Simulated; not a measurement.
Reactions of CH4BrClGe, SMILES `Cl[CH]([GeH3])Br`.

Calculated with an electronic-structure code (gas phase, PBE0-D4/def2-TZVP geometries, no zero-point term in ΔE). CBS: MP2 limit from def2 TZ/QZ plus the TZ coupled-cluster correction, frozen cores. This one scheme is used for every species, atoms too. DFT in def2-TZVPP. No spin–orbit coupling; open shells (•) take unrestricted orbitals. Spin–orbit coupling would lower the free atoms: a little for C, Cl; clearly for Br, Ge. For Br, Ge outer-core shells are correlated without core-valence functions, so the limit isn't a true one: a few kJ/mol of doubt a bond, and 10 to 20 or more in all where bonds break to atoms. Scalar relativity is left out up to krypton. One conformer a species, not always the lowest.

```tsv
reaction	B2PLYP (kcal/mol)	ωB97M-V (kcal/mol)
`Cl[CH]([GeH3])Br` → Br• + C• + Cl• + Ge• + 4 H•	526.8	535.0
`Cl[CH]([GeH3])Br` → `Cl[CH]Br`• + `[GeH3]`•	70.5	73.9
`Cl[CH]([GeH3])Br` + `CN[SiH2]O` → `C[N]([GeH3])[SiH2]O` + `ClCBr`	-6.4	-6.2
`Cl[CH]([GeH3])Br` + `[OH][GeH3]` → `[OH][GeH2][GeH3]` + `ClCBr`	-11.9	-11.3
`Cl[CH]([GeH3])Br` + H₂ → `Cl[CH2][GeH3]` + HBr	-21.0	-20.4
`Cl[CH]([GeH3])Br` + H₂O → `O[CH](Cl)[GeH3]` + HBr	2.6	2.3
`Cl[CH]([GeH3])Br` + H₂O → `OC(Cl)Br` + GeH₄	8.1	8.3
`Cl[CH]([GeH3])Br` + `CN[SiH2]F` → `C[N]([GeH3])[SiH2]F` + `ClCBr`	-6.3	-6.0
`Cl[CH]([GeH3])Br` + BH₃ → `B[CH]([GeH3])Br` + HCl	-24.7	-25.5
`Cl[CH]([GeH3])Br` + `NB(O)F` → `NB(F)[O][GeH3]` + `ClCBr`	-14.6	-13.4
```

Problem. Give the CCSD(T)/CBS values in the same order. (Estimate.)

Solution. Computed: 541.5, 77.9, -5.9, -10.3, -19.4, 5.2, 12.3, -5.7, -25.2, -11.9 kcal/mol.

Largest T1 diagnostic: 0.014, for `Cl[CH]Br`•.

Wall times of runs on species here (2 to 14 atoms): PBE0-D4/def2-TZVPP single point (22 runs), 0.05 to 11 s each on 2 to 4 threads, plus one NVIDIA H100 GPU for 2 of the runs; PBE0-D4/def2-TZVP vibrational analysis (20 runs), 0.15 s to 3.2 min each on 2 to 4 threads, plus one NVIDIA H100 GPU for one of the runs. They ran on various AMD EPYC, Arm Neoverse and Intel Xeon processors (where recorded). Some hosts and some GPUs were shared, so the times are rough. The program was a development build.
